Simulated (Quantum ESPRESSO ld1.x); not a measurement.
Values are calculated unless marked as measured or tabulated.
All-electron atom: No I in [Rn] 5f14 7s2 (the NIST ground configuration). Code: ld1.x of Quantum ESPRESSO 7.5. Model: scalar-relativistic Kohn-Sham, LDA (Slater exchange, VWN5 correlation), spin-polarised, spherical densities, point nucleus.

Normalised radial functions P(r) = r R(r), r in bohr:

r	6s	6p
0.001285	0.1108	0.0048
0.001784	0.1282	0.0080
0.002457	0.1433	0.0131
0.003383	0.1530	0.0212
0.004659	0.1517	0.0338
0.006416	0.1320	0.0528
0.008836	0.0859	0.0796
0.01227	0.0063	0.1151
0.01689	-0.0957	0.1521
0.02326	-0.1914	0.1760
0.03203	-0.2220	0.1594
0.04411	-0.1227	0.0721
0.06075	0.1045	-0.0842
0.08433	0.3035	-0.2269
0.1161	0.1997	-0.1862
0.1599	-0.2123	0.0895
0.2203	-0.4238	0.3294
0.3033	0.0252	0.1360
0.4177	0.5897	-0.3535
0.5752	0.2811	-0.4240
0.7985	-0.6810	0.1948
1.1	-1.1066	0.8156
1.514	-0.7862	0.9061
2.086	-0.3133	0.5912
2.872	-0.0692	0.2478
3.955	-0.0075	0.0643
5.491	-0.0003	0.0086
7.561	0.0000	0.0005
10.41	0.0000	0.0000

6s: eigenvalue -64.328 eV, 5 radial nodes at r = 0.0125, 0.0531, 0.137, 0.300, 0.636 bohr, <r> = 1.20 bohr, 90 % of the charge inside 1.71 bohr. 6p: eigenvalue -25.866 eV, 4 radial nodes at r = 0.0517, 0.147, 0.332, 0.735 bohr, <r> = 1.57 bohr, 90 % of the charge inside 2.29 bohr.

Cost: the run behind this needed 1.6 s of wall time on one thread of Intel Xeon at 2.6 GHz. The host was shared with other jobs.
